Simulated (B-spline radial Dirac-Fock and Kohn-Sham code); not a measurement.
## Auger parameter of meitnerium: the K level and its strongest K-LL line

These are calculated numbers from an atomic code on a B-spline grid; the model is ΔSCF Dirac-Fock with Breit, self-energy and vacuum polarisation, finite nucleus, configuration average. The modified Auger parameter α′ is the binding energy plus the kinetic energy of the Auger electron; it does not depend on the energy zero. For free ions it tends to fall with charge, since less charge screens the final holes.

```csv
species,configuration,binding 1s (eV),Auger line,kinetic (eV),α′ (eV)
Mt,[Rn] 5f14 6d7 7s2,177312.5,L1L2 J=1,106353.4,283665.9
Mt,[Rn] 5f14 6d7 7s1 7p1,177314.7,L1L2 J=1,106351.4,283666.1
Mt⁴⁺,[Rn] 5f14 6d5,177359.8,L1L2 J=1,106301.2,283660.9
Mt⁷⁺,[Rn] 5f14 6d2,177408.8,L1L2 J=1,106248.3,283657.2
```

Run times: of two of the runs behind this, the shorter took 1.8 min of wall time and the longer 3.9 min, on one thread of AMD EPYC 7571 or Arm Neoverse N1. The hosts were shared with other jobs, which can slow a run.
